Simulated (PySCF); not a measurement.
Isomers of C6H7F3O3, mass 184.035 u with the commonest isotopes. The calculation used PBE0/pcSseg-1 in PySCF (dipole) on a GFN2-xTB geometry, gas phase. One conformer each, none proved a minimum here; rigid rotors.

**Question.** Order these by dipole moment, smallest first.
A. `[CH3:1][O:2][C:3](=[O:4])[CH2:5][CH2:6][C:7](=[O:8])[C:9]([F:10])([F:11])[F:12]` with C1–O2–C3–O4 -1°, O2–C3–C5–C6 -176°, C3–C5–C6–C7 64°, C5–C6–C7–O8 15°
B. `[F:1][C:2]([F:3])([F:4])[O:5][C@H:6]1[O:7][CH2:8][C:9]12[CH2:10][O:11][CH2:12]2` with C2–O5–C6–O7 78°
C. `[CH3:1]/[C:2]([CH2:3][OH:4])=[C:5](/[O:6][CH:7]=[O:8])[C:9]([F:10])([F:11])[F:12]` with C1–C2–C3–O4 74°, C2–C3–O4–H 65°, C2–C5–O6–C7 64°, C5–O6–C7–O8 -3°

**Answer.** C (1.90 D), B (2.78 D), A (3.89 D).

**Question.** Order these by radius of gyration √(Σ m r²/M), smallest first.
A. `[CH3:1][O:2][C:3](=[O:4])[CH2:5][CH2:6][C:7](=[O:8])[C:9]([F:10])([F:11])[F:12]` with C1–O2–C3–O4 -1°, O2–C3–C5–C6 -176°, C3–C5–C6–C7 64°, C5–C6–C7–O8 15°
B. `[CH3:1]/[C:2]([CH2:3][OH:4])=[C:5](/[O:6][CH:7]=[O:8])[C:9]([F:10])([F:11])[F:12]` with C1–C2–C3–O4 74°, C2–C3–O4–H 65°, C2–C5–O6–C7 64°, C5–O6–C7–O8 -3°
C. `[F:1][C:2]([F:3])([F:4])[O:5][C@H:6]1[O:7][CH2:8][C:9]12[CH2:10][O:11][CH2:12]2` with C2–O5–C6–O7 78°

**Answer.** B (2.277 Å), C (2.411 Å), A (2.621 Å).

**Question.** Order these by rotational constant C, smallest first.
A. `[CH3:1]/[C:2]([CH2:3][OH:4])=[C:5](/[O:6][CH:7]=[O:8])[C:9]([F:10])([F:11])[F:12]` with C1–C2–C3–O4 74°, C2–C3–O4–H 65°, C2–C5–O6–C7 64°, C5–O6–C7–O8 -3°
B. `[CH3:1][O:2][C:3](=[O:4])[CH2:5][CH2:6][C:7](=[O:8])[C:9]([F:10])([F:11])[F:12]` with C1–O2–C3–O4 -1°, O2–C3–C5–C6 -176°, C3–C5–C6–C7 64°, C5–C6–C7–O8 15°
C. `[F:1][C:2]([F:3])([F:4])[O:5][C@H:6]1[O:7][CH2:8][C:9]12[CH2:10][O:11][CH2:12]2` with C2–O5–C6–O7 78°

**Answer.** B (433.7 MHz), C (512.8 MHz), A (579.6 MHz).

```
                  SMILES  point group  Ia (u·Å²)  Ib (u·Å²)  Ic (u·Å²)      κ  μa (D)  μb (D)  μc (D)
  COC(=O)CCC(=O)C(F)(F)F           C1     233.62    1130.26    1165.18  -0.98    2.92    2.44    0.82
FC(F)(F)O[C@H]1OCC12COC2           C1     274.72     878.93     985.50  -0.91    2.48    1.23    0.30
C/C(CO)=C(/OC=O)C(F)(F)F           C1     381.61     654.16     871.87  -0.48    0.32    0.31    1.85
```

Time and hardware: 3 timed runs behind this (PBE0/pcSseg-1 NMR shielding; inputs of 19 atoms) needed 58 to 61 s of wall time each, on one thread of Arm Neoverse V1 or Arm Neoverse V2 (where recorded). Some hosts were shared, so the times are rough.
